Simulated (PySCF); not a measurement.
Members of one series of related molecules.

All values: wB97X-D/def2-SVPD (PySCF) at PBE0-D3(BJ)/def2-SVP geometries, gas phase, one conformer each. Core orbitals are frozen in the response; Δα² is half the sum of the squared differences of the principal polarisabilities.

Question: Rank by mean static polarisability, highest first.
A. `B[BH2-][n+]1ccccc1`
B. `c1ccc[n+]([BH2-]C(F)=C(F)F)c1`
C. `c1cccc[n+]1[BH2-]N(C)C`
D. `[n+]1([BH2-]SC(F)(F)F)ccccc1`
E. `N#C[BH2-][n+]1ccccc1`
F. `[BH2-](C1CCC1)[n+]1ccccc1`

Answer: F (18.95 Å³), C (17.34 Å³), D (17.02 Å³), B (15.47 Å³), A (14.96 Å³), E (14.01 Å³).

Question: Rank by dipole moment, lowest first.
A. `[BH2-:1]([CH:2]1[CH2:3][CH2:4][CH2:5]1)[n+:6]1[cH:7][cH:8][cH:9][cH:10][cH:11]1` with N6–B1–C2–C3 -173°, C2–B1–N6–C7 90°, B1–C2–C3–C4 142°, C2–C3–C4–C5 -18°, C3–C4–C5–C2 18°, B1–C2–C5–C4 -139°
B. `[CH3:1][N:2]([CH3:3])[BH2-:4][n+:5]1[cH:6][cH:7][cH:8][cH:9][cH:10]1` with C1–N2–B4–N5 73°, N2–B4–N5–C6 84°
C. `[F:1][C:2]([F:3])([F:4])[S:5][BH2-:6][n+:7]1[cH:8][cH:9][cH:10][cH:11][cH:12]1` with C2–S5–B6–N7 -100°, S5–B6–N7–C8 -144°
D. `[F:1][C:2]([F:3])=[C:4]([F:5])[BH2-:6][n+:7]1[cH:8][cH:9][cH:10][cH:11][cH:12]1` with C2–C4–B6–N7 26°, C4–B6–N7–C8 65°
E. `[N:1]#[C:2][BH2-:3][n+:4]1[cH:5][cH:6][cH:7][cH:8][cH:9]1` with C2–B3–N4–C5 2°

Answer: B (6.26 D), A (6.66 D), D (8.06 D), C (8.69 D), E (9.25 D).

Question: Rank by HOMO–LUMO gap, highest first.
A. `c1cc[n+]([BH2-]B)cc1`
B. `CN(C)[BH2-][n+]1ccccc1`
C. `c1[n+](cccc1)[BH2-]C(F)=C(F)F`
D. `[BH2-](C1CCC1)[n+]1ccccc1`
E. `N#C[BH2-][N+]1=CC=CC=C1`
F. `FC(F)(F)C[BH2-][n+]1ccccc1`

Answer: F (9.31 eV), E (8.89 eV), D (8.17 eV), A (7.95 eV), C (7.50 eV), B (6.93 eV).

All values together:

```tsv
SMILES	formula	μ (D)	HOMO (eV)	LUMO (eV)	α (Å³)	Δα (Å³)	electrons	α per electron (Å³)	ΔSCF removal energy (eV)
[BH2-](C1CCC1)[n+]1ccccc1	C9H14BN	6.66	-8.49	-0.31	18.95	7.99	80	0.237	–
B[BH2-][n+]1ccccc1	C5H9B2N	6.80	-8.28	-0.33	14.96	7.49	56	0.267	8.42
N#C[BH2-][n+]1ccccc1	C6H7BN2	9.25	-9.63	-0.74	14.01	7.85	62	0.226	9.93
FC(F)(F)S[BH2-][n+]1ccccc1	C6H7BF3NS	8.69	-8.67	-0.68	17.02	8.29	98	0.174	–
FC(F)(F)C[BH2-][n+]1ccccc1	C7H9BF3N	6.52	-9.76	-0.45	15.59	5.91	90	0.173	–
CN(C)[BH2-][n+]1ccccc1	C7H13BN2	6.26	-7.12	-0.18	17.34	6.33	74	0.234	7.07
FC(F)=C(F)[BH2-][n+]1ccccc1	C7H7BF3N	8.06	-8.13	-0.63	15.47	5.05	88	0.176	–
```

Conformers: `[BH2-:1]([CH:2]1[CH2:3][CH2:4][CH2:5]1)[n+:6]1[cH:7][cH:8][cH:9][cH:10][cH:11]1` with N6–B1–C2–C3 -173°, C2–B1–N6–C7 90°, B1–C2–C3–C4 142°, C2–C3–C4–C5 -18°, C3–C4–C5–C2 18°, B1–C2–C5–C4 -139°; `[BH2:1][BH2-:2][n+:3]1[cH:4][cH:5][cH:6][cH:7][cH:8]1` with H–B1–B2–N3 -3° and 178°, B1–B2–N3–C4 -93°; `[N:1]#[C:2][BH2-:3][n+:4]1[cH:5][cH:6][cH:7][cH:8][cH:9]1` with C2–B3–N4–C5 2°; `[F:1][C:2]([F:3])([F:4])[S:5][BH2-:6][n+:7]1[cH:8][cH:9][cH:10][cH:11][cH:12]1` with C2–S5–B6–N7 -100°, S5–B6–N7–C8 -144°; `[F:1][C:2]([F:3])([F:4])[CH2:5][BH2-:6][n+:7]1[cH:8][cH:9][cH:10][cH:11][cH:12]1` with C2–C5–B6–N7 -55°, C5–B6–N7–C8 -80°; `[CH3:1][N:2]([CH3:3])[BH2-:4][n+:5]1[cH:6][cH:7][cH:8][cH:9][cH:10]1` with C1–N2–B4–N5 73°, N2–B4–N5–C6 84°; `[F:1][C:2]([F:3])=[C:4]([F:5])[BH2-:6][n+:7]1[cH:8][cH:9][cH:10][cH:11][cH:12]1` with C2–C4–B6–N7 26°, C4–B6–N7–C8 65°.

A dash marks a removal energy that wasn't run or isn't settled.

How closely does the mean polarisability follow the number of electrons in this set?

The correlation coefficient is 0.42; α per electron runs from 0.173 to 0.267 Å³.

Timing: 7 timed runs behind this (TDDFT wB97X-D/def2-SVPD; inputs of 16 to 25 atoms) took 1.9 to 11 min of wall time each (median 2.6 min), on one thread of various Arm Neoverse processors. The hosts were shared with other jobs.
